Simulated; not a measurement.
## Reading a saddle point

A first-order saddle point of CH$_{6}$InNO, closed shell, PBE0-D4/def2-TZVP, with one imaginary mode of 1257i cm⁻¹:

```xyz
10
angstrom
In -0.4121 -0.2839 -0.5639
N 1.4323 -1.0337 0.5386
O 0.1075 -1.9632 -1.2949
H 1.0411 -1.7944 -0.3484
C -1.3625 1.5427 -0.1137
H 1.3957 -1.4096 1.4784
H 2.3554 -0.6415 0.3974
H -2.3244 1.6088 -0.6198
H -1.5085 1.6094 0.9643
H -0.7244 2.3652 -0.4381
```

Basis: def2-TZVPP and def2-QZVPP; cores frozen in the correlated methods. Filled d shells of the heavier atoms are correlated. Core potentials replace the inner electrons of the atoms past krypton. The def2 sets are not built for correlating such inner shells, so the correlated values are less sure here. Extrapolation: Hartree–Fock as exp(−7.88 √X), correlation as X^−2.97.

Which contacts change along the imaginary mode, and what lies on either side? (A judgement: the text doesn't fix the answer.)

Computed: The step is CH₆InNO ([CH3][In]([NH2])[OH]) → CH₃InO ([CH3][In][O]) + NH₃ (still joined by a long In–N bond), with the molecules in contact on both sides. Shortening one way: N2–H4; lengthening the same way: In1–N2, O3–H4.
```csv
pair,one side (Å),saddle (Å),other side (Å)
N2–H4,3.29,1.23,1.03
In1–N2,2.02,2.28,2.52
O3–H4,0.96,1.34,2.21
```

Which side is lower, and how far does the saddle lie above each? (To be estimated.)

The calculation gives: The side with In1–N2, O3–H4 short is lower by 126.6 kJ/mol; the saddle lies 160.5 kJ/mol above it and 33.9 kJ/mol above the other (CCSD(T) at an estimated basis limit (MP2 extrapolated from triple and quadruple zeta, plus CCSD(T) − MP2 in triple zeta); electronic energies).

No T1 diagnostic of these runs exceeds 0.025.

Labels in which every atom is bracketed show which atoms are joined, not bond orders.

For scale, one of the runs: CCSD(T)/def2-TZVPP, 227 basis functions, launched by `dft run in.yaml --threads 4 --pin off --events-out ev --progress --plain --max-ram 9574MiB`. The run took 2.3 min on 4 CPU threads of an Arm Neoverse V1 (shared host), with 4.3 GiB of host memory at its peak.
